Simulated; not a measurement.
The silicon ion Si2+, configuration [He] 2s2 2p5 3s2 3p1 (not the ground configuration).

All-electron calculation, Dirac Kohn-Sham, BLYP, spin-unpolarised, spherical densities, finite nucleus; open shells fill j = l - 1/2 first; Fermi nuclear charge, rms radius 3.1224 fm. Program: a radial shooting solver on a logarithmic mesh with Libxc functionals.

Energy parts (eV):
total: -7762.773
kinetic: 7788.108
electron-nucleus: -18115.778
Hartree: 3094.185
exchange-correlation: -529.288

Orbitals (lengths in bohr, moments of r in powers of bohr; r(max) is where P^2 peaks):
1s1/2: occ. 2; eigenvalue (eV) -1839.648; r(max) 0.07260
2s1/2: occ. 2; eigenvalue (eV) -180.5253; r(max) 0.4477
2p1/2: occ. 2; eigenvalue (eV) -138.4292; r(max) 0.3767
2p3/2: occ. 3; eigenvalue (eV) -137.7235; r(max) 0.3782
3s1/2: occ. 2; eigenvalue (eV) -32.5083; r(max) 1.571
3p1/2: occ. 1; eigenvalue (eV) -23.7987; r(max) 1.716
3p3/2: occ. 0; eigenvalue (eV) -23.7312; r(max) 1.720
3d3/2: occ. 0; eigenvalue (eV) -12.4428; r(max) 2.092
3d5/2: occ. 0; eigenvalue (eV) -12.4399; r(max) 2.093
4s1/2: occ. 0; eigenvalue (eV) -10.7444; r(max) 4.048

The highest occupied level is 3p1/2 at -23.799 eV. Summed over all electrons, <r^2> = 14.64 bohr^2, which gives a Langevin (diamagnetic) susceptibility term of -11.6 x 10^-6 cm^3/mol. The density falls to 0.001 e/bohr^3 at r = 3.53 bohr.

Run on one thread of a shared host, so times are rough (Arm Neoverse N1): 0.11 s of CPU time, 0.11 s wall, 17 iterations on 2198 mesh points.
